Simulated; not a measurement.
Computed with an electronic-structure code on PBE0-D4/def2-TZVP structures; ΔE is electronic, products minus reactants. CCSD(T)/CBS is the MP2 limit (def2-TZVPP, def2-QZVPP) plus CCSD(T) − MP2 in def2-TZVPP, frozen cores. DFT in def2-TZVPP. B3LYP here is the variant with VWN-RPA as its local correlation; programs differ in this. Elements past krypton have def2 core potentials. For Sn outer-core shells are correlated without core-valence functions, which leaves a few kJ/mol of doubt a bond. Each species was taken in one conformer, which may not be the lowest.

Consider the formal exchange of groups at a B–O bond: `BOC(=N)Cl` + `[CH3][SnH2][Cl]` → `B[CH2][SnH2][Cl]` + `N=C(O)Cl`.

`BOC(=N)Cl`:

```xyz
8

B     0.568   -0.992   -0.749
O    -0.206    0.125   -0.810
C    -0.418    0.938    0.260
N    -0.671    0.629    1.440
Cl   -0.347    2.584   -0.230
H     0.624   -1.639   -1.747
H     1.139   -1.266    0.265
H    -0.689   -0.380    1.571
```

`[CH3][SnH2][Cl]`:

Cartesian coordinates in Å:
```
C 0.828 0.844 0.023
Sn -0.550 -0.765 -0.172
Cl -2.229 -0.355 1.409
H 1.217 0.863 1.040
H 1.653 0.719 -0.679
H 0.316 1.783 -0.185
H -1.343 -0.807 -1.680
H 0.109 -2.282 0.244
```

`B[CH2][SnH2][Cl]`:

```xyz
10

B     1.331   -0.008    0.847
C     0.742   -0.617   -0.414
Sn   -1.146    0.479   -0.399
Cl   -2.729   -1.069    0.333
H     1.059   -0.460    1.923
H     1.987    0.995    0.787
H     0.390   -1.649   -0.382
H     1.184   -0.362   -1.377
H    -1.573    0.894   -1.993
H    -1.245    1.795    0.675
```

`N=C(O)Cl`:

Cartesian coordinates in Å:
```
N -0.818 -0.239 -0.672
C 0.064 0.137 0.129
O 1.171 -0.554 0.385
Cl 0.054 1.599 1.066
H -1.592 0.408 -0.746
H 1.121 -1.352 -0.161
```

| level | ΔE (kJ/mol) |
| --- | --- |
| r2SCAN-D4 | 65.4 |
| ωB97X-V | 74.5 |
| PBE0 | 65.1 |
| B3LYP | 77.0 |
| HF/def2-QZVPP | 88.7 |
| SCS-MP2/def2-QZVPP | 74.6 |
| HF/CBS(def2) | 88.8 |
| CCSD/CBS(def2) | 73.2 |

Question: What does CCSD(T)/CBS give? (An estimate is asked.)

Answer: the program gave: +71.3 kJ/mol. The listed levels differ from it by -5.9, 3.2, -6.2, 5.7, 17.4, 3.3, 17.5, 1.9 kJ/mol.

Largest T1 diagnostic among the species: 0.014.

In def2-TZVPP, CCSD(T) changes the Hartree–Fock value by −13.4 kJ/mol (the triples alone add −1.9 kJ/mol) and MP2 changes it by −17.5 kJ/mol.

CCSD(T)/CBS has its own doubt, a few kJ/mol and more with outer-core shells, so smaller differences from it don't rank the levels.

Wall-clock times of runs on species here (6 to 10 atoms): PBE0-D4/def2-TZVPP single point (4 runs), 2 to 6 s each on 2 to 4 threads; r2SCAN-D4/def2-TZVPP single point (4 runs), 3.7 to 11 s each on 2 to 4 threads; wB97X-V/def2-TZVPP single point (4 runs), 5.5 to 16 s each on 2 to 4 threads; PBE0-D4/def2-TZVP relaxation (4 runs), 13 to 73 s each on 2 to 4 threads; PBE0-D4/def2-TZVP vibrational analysis (3 runs), 58 s to 3.9 min each on 2 threads; CCSD(T)/def2-TZVPP single point (4 runs), 30 s to 3.1 min each on 2 to 4 threads. They ran on Arm Neoverse N1 or Arm Neoverse V1 (where recorded). Some hosts were shared with other jobs. The program was a development build.
